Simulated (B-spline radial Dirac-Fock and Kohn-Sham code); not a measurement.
Level of theory: multi-electron Dirac-Fock with separately optimised hole states, Breit and Lamb-shift corrections added in first order; a radial B-spline solver. Free neutral atoms.

Task: Order these X-ray lines by photon energy, lowest first.
A. At Lγ1
B. In Kβ2'
C. Tc Kβ2''
D. Au Lγ1
E. Cf Lγ4
F. Cf Lβ1

Result: D (13377.9 eV), A (16245.7 eV), F (20621.8 eV), C (21001.1 eV), E (25760.2 eV), B (27857.0 eV).

Values without a named source are computed, but for edge energies of neutral atoms, which are taken from tables.
